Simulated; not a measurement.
The input:
Input:
```yaml
crystal:
  periodic: [false, false, false]
  atoms:
    - {symbol: C, position_ang: [0.00000000, 0.00000000, 0.00000000]}
basis:
  gaussian:
    orbitals: cc-pVDZ
total_charge: 1
magnetization: {spin_polarized: true, initial_magnetization: 1}
correlation: {method: ccsd_t}
```

Estimate the number of basis functions that CCSD(T)/cc-pVDZ returns for this input.

14

What coupled-cluster correlation energy (without the perturbative part) does CCSD(T)/cc-pVDZ give?

-0.0667 Eh
